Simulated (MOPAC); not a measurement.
Input file for MOPAC: PM3 on FGaH4O (SMILES O.[F][GaH2]), a point of a bond scan (R = 1.948 Å).

```
PM3 1SCF PRECISE CHARGE=0 THREADS=1
FGaH4O

Ga     0.35456496 1    -0.41925866 1    -0.04569609 1
H      0.62777610 1    -1.19264869 1     1.27827245 1
H      1.26663665 1    -0.18702205 1    -1.29555498 1
F     -1.41404782 1    -0.28321277 1    -0.43270988 1
O      0.03842161 1     1.62799176 1     0.61154418 1
H     -1.85537081 1     1.57143838 1     0.16020928 1
H      0.44160570 1     2.30195500 1     0.05002015 1
```

Program output:

```
*******************************************************************************
 **                                                                           **
 **                              MOPAC v23.2.5                                **
 **                                                                           **
 *******************************************************************************
 ** MOPAC's Digital Object Identifier: https://doi.org/10.5281/zenodo.6511958 **
 **                                                                           **
 ** Please cite the open-source release paper for use of this MOPAC version:  **
 ** J. E. Moussa and J. J. P. Stewart (2026)                                  **
 ** MOPAC: An open-source semiempirical molecular orbital program             **
 ** J. Open Source Softw., 11(119), 8025, https://doi.org/10.21105/joss.08025 **
 *******************************************************************************

                              PM3 CALCULATION RESULTS

 *******************************************************************************
 *  PM3        - The PM3 Hamiltonian to be used
 *
 *
 *
 *                 CHARGE ON SYSTEM = 0
 *
 *
 *
 *  PRECISE    - TIGHTER CRITERIA TO BE USED
 *  1SCF       - DO 1 SCF AND THEN STOP
 *  THREADS=1  - MULTI-THREADING NOT USED
 *  T=         - A TIME OF 172800.0 SECONDS REQUESTED
 *  DUMP=N     - RESTART FILE WRITTEN EVERY 7200.0 SECONDS REQUESTED
 *******************************************************************************
PM3 1SCF PRECISE CHARGE=0 THREADS=1
 FGaH4O

   ATOM   CHEMICAL          X               Y               Z
  NUMBER   SYMBOL      (ANGSTROMS)     (ANGSTROMS)     (ANGSTROMS)

     1      Ga          0.35456496  *  -0.41925866  *  -0.04569609  *
     2       H          0.62777610  *  -1.19264869  *   1.27827245  *
     3       H          1.26663665  *  -0.18702205  *  -1.29555498  *
     4       F         -1.41404782  *  -0.28321277  *  -0.43270988  *
     5       O          0.03842161  *   1.62799176  *   0.61154418  *
     6       H         -1.85537081  *   1.57143838  *   0.16020928  *
     7       H          0.44160570  *   2.30195500  *   0.05002015  *



          CARTESIAN COORDINATES

    NO.       ATOM           X           Y           Z

     1        Ga          0.3546     -0.4193     -0.0457
     2         H          0.6278     -1.1926      1.2783
     3         H          1.2666     -0.1870     -1.2956
     4         F         -1.4140     -0.2832     -0.4327
     5         O          0.0384      1.6280      0.6115
     6         H         -1.8554      1.5714      0.1602
     7         H          0.4416      2.3020      0.0500

  H: (PM3): J. J. P. STEWART, J. COMP. CHEM. 10, 209 (1989).
  O: (PM3): J. J. P. STEWART, J. COMP. CHEM. 10, 209 (1989).
  F: (PM3): J. J. P. STEWART, J. COMP. CHEM. 10, 209 (1989).
 Ga: (PM3): J. J. P. STEWART, J. COMP. CHEM. 12, 320-341 (1991).

           Empirical Formula: H4 O Ga F  =     7 atoms



      MOLECULAR POINT GROUP   :   C1


      RHF CALCULATION, NO. OF DOUBLY OCCUPIED LEVELS = 10


 -------------------------------------------------------------------------------
 PM3 1SCF PRECISE CHARGE=0 THREADS=1
 FGaH4O



     1SCF WAS SPECIFIED, SO BFGS WAS NOT USED
     SCF FIELD WAS ACHIEVED


                              PM3 CALCULATION
                                                       MOPAC v23.2.5 Linux




          FINAL HEAT OF FORMATION =          6.34583 KCAL/MOL =      26.55096 KJ/MOL


          COSMO AREA              =         99.88 SQUARE ANGSTROMS
          COSMO VOLUME            =         81.64 CUBIC ANGSTROMS

          IONIZATION POTENTIAL    =         10.991998 EV
          HOMO LUMO ENERGIES (EV) =        -10.992 -2.547
          NO. OF FILLED LEVELS    =         10
          MOLECULAR WEIGHT        =        108.7644         POINT GROUP:  C1

          MOLECULAR DIMENSIONS (Angstroms)

            Atom       Atom       Distance
            H     6    H     2     3.88024
            F     4    H     7     3.17717
            H     3    H     2     2.55852


          SCF CALCULATIONS        =          1





   ATOM   CHEMICAL          X               Y               Z
  NUMBER   SYMBOL      (ANGSTROMS)     (ANGSTROMS)     (ANGSTROMS)

     1      Ga          0.35456496  *  -0.41925866  *  -0.04569609  *
     2       H          0.62777610  *  -1.19264869  *   1.27827245  *
     3       H          1.26663665  *  -0.18702205  *  -1.29555498  *
     4       F         -1.41404782  *  -0.28321277  *  -0.43270988  *
     5       O          0.03842161  *   1.62799176  *   0.61154418  *
     6       H         -1.85537081  *   1.57143838  *   0.16020928  *
     7       H          0.44160570  *   2.30195500  *   0.05002015  *

                             CARTESIAN COORDINATES

   1   Ga        0.354564960    -0.419258660    -0.045696090
   2    H        0.627776100    -1.192648690     1.278272450
   3    H        1.266636650    -0.187022050    -1.295554980
   4    F       -1.414047820    -0.283212770    -0.432709880
   5    O        0.038421610     1.627991760     0.611544180
   6    H       -1.855370810     1.571438380     0.160209280
   7    H        0.441605700     2.301955000     0.050020150


           Empirical Formula: H4 O Ga F  =     7 atoms



      MOLECULAR POINT GROUP   :   C1


                  EIGENVALUES
 -34.73241 -20.17951 -16.77235 -16.07186 -14.84349 -14.66676 -13.35529 -12.16666
 -11.86354 -10.99200  -2.54731  -1.76372  -1.02113   0.10751   0.21756   4.73101


              NET ATOMIC CHARGES AND DIPOLE CONTRIBUTIONS

  ATOM NO.   TYPE          CHARGE      No. of ELECS.   s-Pop       p-Pop
    1         Ga           0.459382        2.5406     1.12371     1.41691
    2          H          -0.019662        1.0197     1.01966
    3          H          -0.050476        1.0505     1.05048
    4          F          -0.449761        7.4498     1.66934     5.78042
    5          O          -0.518940        6.5189     1.82220     4.69674
    6          H           0.395966        0.6040     0.60403
    7          H           0.183491        0.8165     0.81651
 DIPOLE           X         Y         Z       TOTAL
 POINT-CHG.     0.235     0.804    -0.148     0.851
 HYBRID        -0.461     0.894    -0.382     1.076
 SUM           -0.226     1.698    -0.530     1.793


          ATOMIC ORBITAL ELECTRON POPULATIONS

     Atom    s        px        py        pz
    1 Ga   1.12371   0.41955   0.26526   0.73210
    2  H   1.01966
    3  H   1.05048
    4  F   1.66934   1.93729   1.87146   1.97167
    5  O   1.82220   1.44359   1.58248   1.67067
    6  H   0.60403
    7  H   0.81651

 **********************
 *                    *
 * JOB ENDED NORMALLY *
 *                    *
 **********************




 == MOPAC DONE ==
```

The run finished.

Cost: about 0.020 core-seconds (a rough figure).
